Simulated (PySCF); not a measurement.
# A survey of 33S NMR shifts

- σ from GIAO-PBE0/pcSseg-1
- GFN2-xTB structure
- program: PySCF 2.14.0 with density-fitted response routines
- isolated molecule, non-relativistic, averaged over atoms made equivalent by symmetry, fast rotation or ring inversion, single conformer

Shieldings were converted by a linear fit to measured shifts: 33S (scatter 33.3 ppm rms vs sulfate, solution or neat liquid). Occasional misses reach two or three times the rms, and more in compound classes unlike the fitted ones.

(1) Give the 33S shifts of `C[S@](=O)c1cc2occc2s1`, `CC[P@@H](=S)C(C)(C)C`, `CCC(C)(C)[P@@H](C)=S`, `CCP(=S)(CC)CC`.

(2) Match the shifts -42, -464, -569, -622 ppm to `CS[Si@@H](F)C[C@@H](C)[SiH3]`, `CC(C)[PH](=S)C(C)C`, `CC[C@H](C)P(C)(C)=S`, `CC/C(Cl)=C/S(C)(=O)=O`.

Answers

(1) 
| compound | environment | δ (ppm) |
| --- | --- | --- |
| [CH3:1][S@:2](=[O:3])[c:4]1[cH:5][c:6]2[o:7][cH:8][cH:9][c:10]2[s:11]1 | S2: sulfoxide sulfur | -10 |
| [CH3:1][S@:2](=[O:3])[c:4]1[cH:5][c:6]2[o:7][cH:8][cH:9][c:10]2[s:11]1 | S11: aromatic ring sulfur | -195 |
| CC[P@@H](=S)C(C)(C)C | sulfur bonded to P | -600 |
| CCC(C)(C)[P@@H](C)=S | sulfur bonded to P | -600 |
| CCP(=S)(CC)CC | sulfur bonded to P | -571 |

(2) -42: CC/C(Cl)=C/S(C)(=O)=O (sulfone sulfur); -464: CS[Si@@H](F)C[C@@H](C)[SiH3] (sulfur bonded to C, Si); -569: CC[C@H](C)P(C)(C)=S (sulfur bonded to P); -622: CC(C)[PH](=S)C(C)C (sulfur bonded to P).

Timing: 8 timed runs behind this (PBE0/pcSseg-1 NMR shielding; inputs of 17 to 23 atoms) took 42 s to 2.3 min of wall time each (median 76 s), on one thread of various AMD EPYC, Arm Neoverse and Intel Xeon processors (where recorded). Some hosts were shared, so the times are rough.
